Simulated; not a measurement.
A nudged elastic band was laid between two geometries of BF2HO + ClH (7 atoms, charge 0, multiplicity 1).

These are results of RKS B3LYP-D4/6-31G*, not measurements.

```
movable images  : 5
climbing image  : yes
spring          : 5.0 eV/Å²
optimiser       : quadratic models (default)
start path      : through a guess of the saddle point
force threshold : 0.03 eV/Å
iteration limit : 60
end points      : relaxed
```

First end point:

```xyz
7
Properties=species:S:1:pos:R:3
B -0.488 0.938 -0.584
O 0.232 -0.200 -0.381
F -0.604 1.472 -1.794
F -1.079 1.512 0.445
H 0.525 -1.204 1.242
Cl 0.788 -1.966 2.263
H 0.627 -0.551 -1.192
```

Last end point:

```xyz
7
Properties=species:S:1:pos:R:3
B -0.614 0.368 0.182
O 1.032 -0.063 -0.295
F -1.235 0.245 -1.012
F -0.475 1.599 0.680
H 1.319 -0.820 0.249
Cl -0.995 -0.950 1.410
H 0.969 -0.379 -1.215
```

(1) What changes between the two ends?

(2) What energy profile does the band end with?

(3) What is the geometry of the highest image?

(4) What are the harmonic wavenumbers there?

Answers

(1) Bonds broken: H5–Cl6. Bonds formed: B1–Cl6, O2–H5. BF2HO + ClH becomes BClF2H2O.

(2) The run converged. The highest image is number 5 of 0 to 6, 1.11 eV above the first end and 0.76 eV above the last; the last end lies 0.34 eV above the first. A vibrational analysis at the climbing image gives one clearly imaginary mode, 1044i cm⁻¹: a first-order saddle point. The orbitals stay closed-shell, which can raise the energy where a bond breaks towards radicals; this wasn't checked here.

```csv
image,path coordinate (Å),energy (eV),H5–Cl6 (Å),B1–Cl6 (Å),O2–H5 (Å)
0,0.00,0.00,1.30,4.26,1.93
1,0.66,0.00,1.30,4.11,1.93
2,1.31,0.02,1.30,3.82,1.95
3,1.97,0.06,1.30,3.44,2.02
4,2.63,0.22,1.31,2.89,1.82
5,3.28,1.11,1.61,2.32,1.20
6,4.21,0.34,2.59,1.84,0.98
```

(3) 
```xyz
7
Properties=species:S:1:pos:R:3:forces:R:3
B -0.411 0.541 -0.076 0.01 -0.01 0.00
O 0.964 0.003 -0.317 -0.01 0.00 0.00
F -1.278 0.302 -1.049 -0.01 0.00 0.00
F -0.465 1.632 0.657 0.00 0.00 0.00
H 0.726 -0.816 0.526 0.00 0.00 0.00
Cl -0.539 -1.215 1.440 0.00 0.00 0.00
H 1.004 -0.447 -1.182 0.00 0.00 0.00
```

(4) 1044i, 182, 211, 361, 406, 472, 497, 637, 869, 992, 1174, 1310, 1521, 1584, 3705 cm⁻¹.

The run took 2.1 min on 2 threads of AMD EPYC 7R13 Processor (Zen 3), on a shared host, peak memory 0.19 GiB.
